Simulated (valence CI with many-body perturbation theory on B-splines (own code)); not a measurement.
## Run record, Cf³³⁺

Calculated by valence CI with perturbative core correlation (CI+MBPT): five valence electrons over a frozen Dirac-Fock core [Kr] 4d10 4f14, radial functions for each j: 6 s, 6 p, 5 d, 3 f, 1 g, with the one-electron correlation potential Σ1 (screened to all orders), the two-electron term Σ2, the three-electron term Σ3, Breit, model QED; selected single and double excitations, second order for the rest, scaled by the run's own slope (own B-spline code, finite nucleus).

Command, and the settings that its task file holds:

```sh
python run_cv.py task.json out
```

```
atom Cf  Z=98  mass_number=251  rms_radius_fm=5.8435
core [Kr] 4d10 4f14
valence 5s2 5p3
avg = 1
basis = S
breit = 1
cap = 10000
capref = 1200
cscale = 1
de = 0.0
dress = 0
eps = 2e-08
extrap = 1
h = 0.27
hh = 1
l2 = 3
lcore = 6
maxit = 60
n2 = 5
natural = 0
nlev = 21
nno = [3, 3, 3, 2, 1]
nroot = 26
nsp = [3, 3, 2, 1, 0]
pt2 = 1
qed = 1
rpa = 1
s1 = 1
s2 = 1
s3 = 1
screen = 1
tol = 2e-05
whole = 1
```

It took 91 s on 1 thread of Arm Neoverse V1, on a shared host.

Log. The first blocks belong to the next ion, which gives the ionisation energy. Fields: 2J, parity (1 odd), roots, reference size, generating configurations, candidates as configurations/state functions, variational space P, stored matrix elements, Davidson steps; e2 is the range of second-order energies in hartree. The first line gives the box (bohr), its intervals, the orbitals and the steps of their self-consistent field. Window is the range of levels sought, series limit the energy at which the first omitted orbital would enter, core excitation an estimate of the first excitation out of the core, left out the lowest levels not solved, and shifts from estimates the range by which levels moved from their first estimate, all in cm⁻¹.

```
rmax 4.4 intervals 58 orbitals 36 references ['5s2 5p3', '5s 5p4', '5s2 5p2 5d', '5p5', '5s 5p3 5d'] scf 4 t 1.2
2J=0 par=0 roots 2 ref 16 generators 5 cand 2468/3820 P 731/1000 nnz 0 it 0
2J=0 par=0 roots 2 ref 16 generators 9 cand 2909/4978 P 1014/1472 nnz 0 it 5
   second order: generators 20 cand 5099/9124 e2 -0.00002 -0.00001
reference levels 430, estimated 37, window 1782009 1/cm; series limit 3604834, core excitation 2227511
2J=3 par=1 roots 4 ref 47 generators 11 cand 6550/55600 P 842/3552 nnz 1.5e+06 it 4
2J=3 par=1 roots 4 ref 47 generators 22 cand 11066/126371 P 1949/9994 nnz 9.6e+06 it 5
   second order: generators 41 cand 12751/157584 e2 -0.00035 -0.00006
2J=5 par=1 roots 2 ref 44 generators 6 cand 5550/46203 P 735/3532 nnz 1.5e+06 it 4
2J=5 par=1 roots 2 ref 44 generators 21 cand 12747/173070 P 1726/9992 nnz 9.7e+06 it 5
   second order: generators 33 cand 14845/219728 e2 -0.00024 -0.00011
2J=1 par=1 roots 2 ref 30 generators 6 cand 4994/25742 P 1002/3541 nnz 1.5e+06 it 4
2J=1 par=1 roots 2 ref 30 generators 14 cand 8718/54916 P 2227/9294 nnz 7.7e+06 it 5
   second order: generators 27 cand 11202/80229 e2 -0.00006 -0.00003
2J=3 par=0 roots 4 ref 61 generators 7 cand 5549/50429 P 767/3581 nnz 1.6e+06 it 4
2J=3 par=0 roots 4 ref 61 generators 23 cand 11093/116283 P 1835/9995 nnz 1e+07 it 5
   second order: generators 38 cand 15050/195622 e2 -0.00030 -0.00012
2J=5 par=0 roots 4 ref 63 generators 7 cand 5367/59690 P 694/3565 nnz 1.6e+06 it 4
2J=5 par=0 roots 4 ref 63 generators 22 cand 11663/149255 P 1699/9997 nnz 1e+07 it 7
   second order: generators 38 cand 16084/271773 e2 -0.00048 -0.00026
2J=1 par=0 roots 3 ref 40 generators 8 cand 6043/33601 P 1037/3556 nnz 1.4e+06 it 4
2J=1 par=0 roots 3 ref 40 generators 19 cand 8963/56100 P 2476/9995 nnz 8.6e+06 it 5
   second order: generators 32 cand 14469/113307 e2 -0.00006 -0.00004
2J=7 par=0 roots 2 ref 46 generators 3 cand 3453/47915 P 601/3550 nnz 1.9e+06 it 4
2J=7 par=0 roots 2 ref 46 generators 16 cand 11815/151300 P 1376/9995 nnz 1.2e+07 it 5
   second order: generators 32 cand 15198/244951 e2 -0.00032 -0.00031
left out: unestimated 2572687, estimated 1997411, shifts from estimates -13 to 0
operators 7.9
```

The Davidson iterations converged.

The last digits are not significant, and no measured levels were compared; by estimate large intervals hold to a few tenths of a per cent, small ones and those within an open d or f shell to about a per cent. The list stops below the first excitations out of the core.

```
Valence energy                            : -241.0653 hartree
Ionisation energy                         : 1115.6 eV (NIST: 1120 ± 60 eV (theoretical))
Reference configurations for the orbitals : 5s2 5p3, 5s 5p4, 5s2 5p2 5d, 5p5, 5s 5p3 5d
Radial orbitals                           : 36
Box radius                                : 4.392 bohr
Largest variational space                 : 9997
Lowest levels                             : (5s^2 5p1/2^2 5p3/2) J=3/2 0.00, (5s^2 5p1/2 5p3/2^2) J=3/2 102.10, (5s^2 5p1/2 5p3/2^2) J=5/2 105.79, (5s^2 5p1/2 5p3/2^2) J=1/2 110.59, (5s^2 5p1/2^2 5d3/2) J=3/2 123.26, (5s^2 5p1/2^2 5d5/2) J=5/2 146.63, (5s 5p1/2^2 5p3/2^2) J=5/2 182.22, (5s 5p1/2^2 5p3/2^2) J=1/2 192.34, (5s 5p1/2^2 5p3/2^2) J=3/2 193.28, (5s^2 5p3/2^3) J=3/2 213.41 eV
```

Levels are named by their leading jj configuration (3d3/2^4 stands for four electrons in 3d with j = 3/2), which in mixed levels can hold well under half, so a name can repeat and another be missing.
